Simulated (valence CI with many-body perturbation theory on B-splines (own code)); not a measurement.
## Hyperfine factors and g values of Bk24+

Calculated by relativistic CI+MBPT: five valence electrons over a frozen Dirac-Fock core [Xe] 4f14, radial functions for each j: 7 s, 7 p, 8 d, 6 f, 4 g, 1 h, with the one-electron correlation potential Σ1, the two-electron term Σ2, the three-electron term Σ3, Breit, model QED; selected CI, second order for the rest (own B-spline code, finite nucleus).

No measured spectrum was set against this ion. As an estimate, terms of the open shell hold to 2 to 4 % of their energy, and close levels can change places. Only levels of the ground parity were solved; by the run's estimate the other parity begins above the list, which can be wrong where configurations are misplaced.

A/g_I is the dipole constant over the nuclear g factor μ/I (μ in nuclear magnetons, uniformly magnetised nucleus), B/Q the quadrupole constant per barn. Both hold the static response of the core; the bare values leave it out. Large factors of s and p1/2 electrons are usually good to 5 to 10 %; those of open d and f shells near neutrality can be off by tens of per cent, and small factors of p3/2, d and f electrons come from cancelling terms and can be off by a factor of two or in sign, in half-filled shells by more. B is blank for J = 1/2, where it vanishes, and for nearly pure S terms. Energies count from the lowest level.

Levels are named by their leading jj configuration (3d3/2^4 stands for four electrons in 3d with j = 3/2), which in mixed levels can hold well under half, so a name can repeat and another be missing. Letters in brackets count levels of one name in rising energy.

```csv
Level,E (cm⁻¹),g,A/g_I (MHz),A/g_I bare,B/Q (MHz/b),B/Q bare
(5d3/2^4 5d5/2) J=5/2,0,1.309,3130,5320,11500,10100
(5d3/2^3 5d5/2^2) J=5/2 [a],93125,1.346,896,3000,4230,3650
(5d3/2^3 5d5/2^2) J=7/2 [a],116450,1.171,5240,6380,14900,13500
(5d3/2^3 5d5/2^2) J=3/2 [a],119140,1.169,6920,8380,11200,10200
(5d3/2^3 5d5/2^2) J=11/2,122150,1.111,7560,8530,-1910,-2120
(5d3/2^3 5d5/2^2) J=9/2,129830,1.142,6470,7550,13700,12400
(5d3/2^3 5d5/2^2) J=5/2 [b],135490,1.134,6870,7950,-519,-377
(5d3/2^3 5d5/2^2) J=1/2,140980,1.780,-9140,-4530,,
(5d3/2^3 5d5/2^2) J=7/2 [b],144440,1.075,8640,9460,-16100,-14600
(5d3/2^3 5d5/2^2) J=3/2 [b],174930,0.794,15800,15100,-14600,-13300
(5d3/2^2 5d5/2^3) J=5/2 [a],208640,1.309,609,2260,761,687
(5d3/2^2 5d5/2^3) J=7/2 [a],224780,1.218,4110,5510,-630,-576
(5d3/2^2 5d5/2^3) J=11/2,228690,1.094,7540,8330,219,211
(5d3/2^2 5d5/2^3) J=9/2 [a],231220,1.149,6080,7140,-1580,-1450
(5d3/2^2 5d5/2^3) J=1/2 [a],236540,0.486,26000,24100,,
(5d3/2^2 5d5/2^3) J=13/2,240880,1.075,8270,8990,-25.0,-4.52
(5d3/2^2 5d5/2^3) J=3/2 [a],241690,1.177,5690,6990,123,60.0
(5d3/2^2 5d5/2^3) J=5/2 [b],243270,1.019,9710,10100,-1730,-1510
(5d3/2^2 5d5/2^3) J=9/2 [b],256060,1.111,7190,8090,519,483
(5d3/2^2 5d5/2^3) J=7/2 [b],259090,0.991,10700,11100,-516,-432
(5d3/2^2 5d5/2^3) J=5/2 [c],261260,1.054,8740,9340,1440,1240
(5d3/2^2 5d5/2^3) J=3/2 [b],263030,0.861,14100,13800,1200,1140
(5d3/2^2 5d5/2^3) J=1/2 [b],273330,1.773,-10500,-6210,,
(5d3/2^2 5d5/2^3) J=7/2 [c],275510,1.040,9400,10000,422,360
(5d3/2^2 5d5/2^3) J=9/2 [c],291110,1.107,7320,8190,4480,4180
(5d3/2^2 5d5/2^3) J=3/2 [c],316430,1.190,5110,6430,-3580,-3280
(5d3/2^2 5d5/2^3) J=5/2 [d],323640,1.204,4920,6350,2920,2740
(5d3/2 5d5/2^4) J=5/2 [a],344020,1.221,2560,3690,-4670,-4090
(5d3/2 5d5/2^4) J=7/2 [a],360790,1.191,4900,6180,-16600,-15100
(5d3/2 5d5/2^4) J=3/2 [a],365620,0.994,9190,9230,-11800,-10700
(5d3/2 5d5/2^4) J=11/2,366890,1.076,8020,8710,1690,1930
(5d3/2 5d5/2^4) J=9/2,377880,1.119,6800,7680,-17100,-15500
(5d3/2 5d5/2^4) J=5/2 [b],386000,1.114,6960,7840,2400,2160
(5d3/2 5d5/2^4) J=7/2 [b],391480,1.014,9570,9910,18600,16900
(5d3/2 5d5/2^4) J=1/2,404030,1.288,-3320,-2710,,
(5d3/2 5d5/2^4) J=3/2 [b],435190,0.866,15000,14800,17400,15900
(5d5/2^5) J=5/2,495040,1.157,5110,6070,-16400,-14700
```

Cost: the run behind this needed 4.3 min on one thread of AMD EPYC 9R45 (Zen 5). The host was shared, so the time is rough.
